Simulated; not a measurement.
Reactions of `S[SiH2][GaH][I]`.

Calculated with an electronic-structure code (gas phase, PBE0-D4/def2-TZVP geometries, no zero-point term in ΔE). CCSD(T)/CBS is the MP2 limit (def2-TZVPP, def2-QZVPP) plus CCSD(T) − MP2 in def2-TZVPP, frozen cores. This one scheme is used for every species, atoms too. For atomizations the MP2-based limit and the directly extrapolated one differ by several kJ/mol either way, and by 10 to 25 for some Ge, Se and Sn compounds, so smaller differences from it don't rank the levels. DFT in def2-TZVPP. No spin–orbit coupling; open shells (•) take unrestricted orbitals. Spin–orbit coupling would lower the free atoms: a little for S, Si; clearly for Ga; strongly for I. Elements past krypton have def2 core potentials. For Ga, Ge, I outer-core shells are correlated without core-valence functions, so the limit isn't a true one: a few kJ/mol of doubt a bond, and 10 to 20 or more in all where bonds break to atoms. Scalar relativity is left out up to krypton. One conformer a species, not always the lowest.

```
                                                               reaction  B2PLYP (kJ/mol)  PBE0-D4 (kJ/mol)  ωB97X-V (kJ/mol)
               `S[SiH2][GaH][I]` + `BOCF` → `FCOB[SiH2]S` + `[GaH2][I]`               48                51                45
        `S[SiH2][GaH][I]` + `C=CNCF` → `C=CN[SiH2]S` + `F[CH2][GaH][I]`              -40               -22               -33
           `S[SiH2][GaH][I]` + `C1CO1` → `[I][GaH][CH]1CO1` + `[SiH3]S`               38                50                38
`S[SiH2][GaH][I]` + `FC(F)[SiH3]` → `FC([SiH3])[SiH2]S` + `[F][GaH][I]`             -119              -101              -115
                          `S[SiH2][GaH][I]` + H₂ → `S[SiH2][GaH2]` + HI              131               136               129
                         `S[SiH2][GaH][I]` → Ga• + 4 H• + I• + S• + Si•             2036              2076              2107
                     `S[SiH2][GaH][I]` + HI → `[I][GaH][I]` + `[SiH3]S`             -114              -101              -108
         `S[SiH2][GaH][I]` + `[SiH3]S` → `[SiH3]S[SiH2]S` + `[GaH2][I]`              -39               -36               -43
    `S[SiH2][GaH][I]` + `[OH][GeH3]` → `S[SiH2][O][GeH3]` + `[GaH2][I]`              -97               -77               -96
       `S[SiH2][GaH][I]` + fluoromethane → `F[CH2][GaH][I]` + `[SiH3]S`               47                60                47
```

(1) Give the CCSD(T)/CBS values in the same order. (An estimate is asked.)

Largest T1 diagnostic: 0.013, for `FCOB[SiH2]S`.

## Answers

(1) The calculation gave: 53, -37, 39, -116, 140, 2105, -108, -39, -90, 52 kJ/mol.

Wall-clock times of runs on species here (2 to 12 atoms): PBE0-D4/def2-TZVPP single point (21 runs), 0.05 to 4.4 s each on 2 to 4 threads, plus one NVIDIA H100 GPU for one of the runs; CCSD(T)/def2-QZVPP single point (4 runs), 0.15 to 29 s each on 2 to 4 threads; PBE0-D4/def2-TZVP relaxation (21 runs), 0.15 s to 1.8 min each on 2 to 4 threads, plus one NVIDIA H100 GPU for one of the runs; PBE0-D4/def2-TZVP vibrational analysis (17 runs), 0.15 s to 3.3 min each on 2 to 4 threads. They ran on various AMD EPYC, Arm Neoverse and Intel Xeon processors (where recorded). Some hosts and some GPUs were shared, so the times are rough. The program was a development build.
